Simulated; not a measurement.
The numbers below are computed, except where a source is named.
Lr V, configuration [Rn] 5f13.

Level of theory: Dirac Kohn-Sham, PBE, spin-unpolarised, spherical densities, finite nucleus; open shells fill j = l - 1/2 first; Fermi nuclear charge, rms radius 5.95 fm (estimated from 0.836 A^(1/3) + 0.57 fm) (a radial shooting solver on a logarithmic mesh with Libxc functionals).

Energy parts (eV):
part                       energy
total                 -1026504.24
kinetic                1350979.96
electron-nucleus      -2733267.57
Hartree                 371919.02
exchange-correlation    -16135.65

Orbitals (lengths in bohr, moments of r in powers of bohr; r(max) is where P^2 peaks):
1s1/2: occ. 2; eigenvalue (eV) -153295.4; <r> 0.01143; r(max) 0.006496; small-component weight 1.67e-01
2s1/2: occ. 2; eigenvalue (eV) -29982.64; <r> 0.04704; r(max) 0.04045; small-component weight 4.03e-02
2p1/2: occ. 2; eigenvalue (eV) -29085.06; <r> 0.03733; r(max) 0.02771; small-component weight 4.06e-02
2p3/2: occ. 4; eigenvalue (eV) -22255.07; <r> 0.04918; r(max) 0.03820; small-component weight 3.25e-02
3s1/2: occ. 2; eigenvalue (eV) -7862.399; <r> 0.1234; r(max) 0.1151; small-component weight 1.40e-02
3p1/2: occ. 2; eigenvalue (eV) -7437.933; <r> 0.1149; r(max) 0.1056; small-component weight 1.41e-02
3p3/2: occ. 4; eigenvalue (eV) -5818.559; <r> 0.1361; r(max) 0.1261; small-component weight 1.16e-02
3d3/2: occ. 4; eigenvalue (eV) -5152.062; <r> 0.1165; r(max) 0.09607; small-component weight 1.15e-02
3d5/2: occ. 6; eigenvalue (eV) -4848.551; <r> 0.1225; r(max) 0.1013; small-component weight 1.10e-02
4s1/2: occ. 2; eigenvalue (eV) -2160.861; <r> 0.2656; r(max) 0.2550; small-component weight 5.32e-03
4p1/2: occ. 2; eigenvalue (eV) -1960.182; <r> 0.2620; r(max) 0.2498; small-component weight 5.23e-03
4p3/2: occ. 4; eigenvalue (eV) -1514.769; <r> 0.3018; r(max) 0.2882; small-component weight 4.30e-03
4d3/2: occ. 4; eigenvalue (eV) -1199.229; <r> 0.2947; r(max) 0.2746; small-component weight 4.08e-03
4d5/2: occ. 6; eigenvalue (eV) -1121.616; <r> 0.3058; r(max) 0.2850; small-component weight 3.87e-03
4f5/2: occ. 6; eigenvalue (eV) -705.8918; <r> 0.2872; r(max) 0.2364; small-component weight 3.53e-03
4f7/2: occ. 8; eigenvalue (eV) -683.9539; <r> 0.2925; r(max) 0.2409; small-component weight 3.44e-03
5s1/2: occ. 2; eigenvalue (eV) -538.9981; <r> 0.5359; r(max) 0.5156; small-component weight 1.89e-03
5p1/2: occ. 2; eigenvalue (eV) -454.2145; <r> 0.5498; r(max) 0.5243; small-component weight 1.79e-03
5p3/2: occ. 4; eigenvalue (eV) -335.8090; <r> 0.6324; r(max) 0.5997; small-component weight 1.42e-03
5d3/2: occ. 4; eigenvalue (eV) -211.8422; <r> 0.6854; r(max) 0.6304; small-component weight 1.20e-03
5d5/2: occ. 6; eigenvalue (eV) -194.4572; <r> 0.7129; r(max) 0.6535; small-component weight 1.12e-03
5f5/2: occ. 6; eigenvalue (eV) -56.1709; <r> 0.9409; r(max) 0.7517; small-component weight 6.65e-04
5f7/2: occ. 7; eigenvalue (eV) -53.3758; <r> 0.9675; r(max) 0.7674; small-component weight 6.34e-04
6s1/2: occ. 2; eigenvalue (eV) -112.4416; <r> 1.161; r(max) 1.069; small-component weight 4.77e-04
6p1/2: occ. 2; eigenvalue (eV) -85.9212; <r> 1.271; r(max) 1.146; small-component weight 3.95e-04
6p3/2: occ. 4; eigenvalue (eV) -65.9457; <r> 1.510; r(max) 1.352; small-component weight 2.78e-04

The highest occupied level is 5f7/2 at -53.376 eV. For comparison, the ionisation energy in NIST's Atomic Spectra Database is 56 eV (theoretical). In exact Kohn-Sham theory the highest level is minus the ionisation energy, but local and semilocal functionals leave it too shallow, through self-interaction and a potential that decays too fast; potentials with the right tail come closer. The density falls to 0.001 e/bohr^3 at r = 3.09 bohr. The electron density at the nucleus is 1.574e+07 e/bohr^3.

Beside tabulated values, note that spin-unpolarised runs miss the spin-polarisation part of the exchange energy of open shells.

The run behind this took 0.27 s of wall time on one thread (processor not recorded).
